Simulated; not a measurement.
Values are calculated unless marked as measured or tabulated.
Effect of the nuclear size on the einsteinium ion Es+, [Rn] 5f11 7s1. Code: a radial shooting solver on a logarithmic mesh with Libxc functionals. Model: Dirac Kohn-Sham, LDA (Slater exchange, Perdew-Wang correlation), spin-unpolarised, spherical densities, finite nucleus; open shells fill j = l - 1/2 first; Fermi nuclear charge, rms radius 5.85 fm. The rms radius is varied about that value; shifts are against it.

| rms radius (fm) | total energy shift (eV) | density at nucleus (e/bohr^3) | 1s1/2 shift (meV) | 2s1/2 shift (meV) | 5p1/2 shift (meV) | 6s1/2 shift (meV) | 6p1/2 shift (meV) | 7s1/2 shift (meV) | 7p1/2 (empty) shift (meV) |
|---|---|---|---|---|---|---|---|---|---|
| 5.1367 | -165 | 1.217e+07 | -62300 | -11300 | -17.8 | -39.4 | -1.63 | -3.45 | 0.538 |
| 5.4117 | -102 | 1.175e+07 | -38600 | -7030 | -11.1 | -24.4 | -1.01 | -2.14 | 0.333 |
| 5.8505 | 0 | 1.115e+07 | 0.000 | 0.000 | 0.000 | 0.000 | 0.000 | 0.000 | 0.000 |
| 6.1021 | 59.7 | 1.084e+07 | 22600 | 4110 | 6.49 | 14.3 | 0.597 | 1.25 | -0.195 |
| 6.4648 | 147 | 1.042e+07 | 55700 | 10100 | 16.0 | 35.2 | 1.48 | 3.08 | -0.479 |

Slopes of the eigenvalues against <r^2> in GHz/fm^2, as finite differences over the two radii next to the reference (eigenvalue slopes, not the field-shift constants of lines): 1s1/2 1860000, 2s1/2 339000, 5p1/2 534, 6s1/2 1180, 6p1/2 49.0, 7s1/2 103, 7p1/2 (empty) -16.1.

Cost: 5 timed runs behind this took 0.3 s of wall time each, on one thread of Arm Neoverse N1. The hosts were shared with other jobs.
